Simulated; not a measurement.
The cluster Ge₃C₂⁻. The state is a doublet with charge -1. Geometry PBE-D4/def2-SVPD; atoms count from 1.

```csv
atom,x (Å),y (Å),z (Å)
Ge1,-0.5357,-1.1754,1.9222
Ge2,0.7187,1.0822,-1.9172
Ge3,1.2060,-0.6142,0.0328
C4,-0.5148,0.6769,-0.5687
C5,-0.8741,0.0304,0.5308
```

The structure comes from a short search, and lower isomers may exist.

**Question.** Estimate the Mulliken populations from the PBE0/def2-TZVPD orbitals of the program.

**Answer.** 
```csv
atom,charge (e),spin (α − β)
Ge1,-0.31,0.06
Ge2,-0.31,0.06
Ge3,-0.22,0.82
C4,-0.08,0.03
C5,-0.08,0.03
```
Mulliken values and Mayer orders depend strongly on the basis. With diffuse functions, as here, like atoms can get unlike values, and bond orders can come out too low or too high.

**Question.** Where does the spin sit?

**Answer.** Summed by element: Ge 0.94, C 0.06, of 1 unpaired in all. Largest on single atoms: Ge3 0.82, Ge1 0.06, Ge2 0.06.

**Question.** And the Mayer bond orders between bonded heavy atoms (over 0.3)?

**Answer.** Ge1–Ge3 0.81 (2.63 Å); Ge1–C5 0.94 (1.87 Å); Ge2–Ge3 0.81 (2.63 Å); Ge2–C4 0.94 (1.87 Å); Ge3–C4 0.47 (2.23 Å); Ge3–C5 0.47 (2.23 Å); C4–C5 1.92 (1.33 Å). Values over 0.3 also appear between atoms too far apart for a bond (Ge1–Ge2 0.41 at 4.63 Å); they arise where an orbital or an unpaired electron spreads over both atoms.
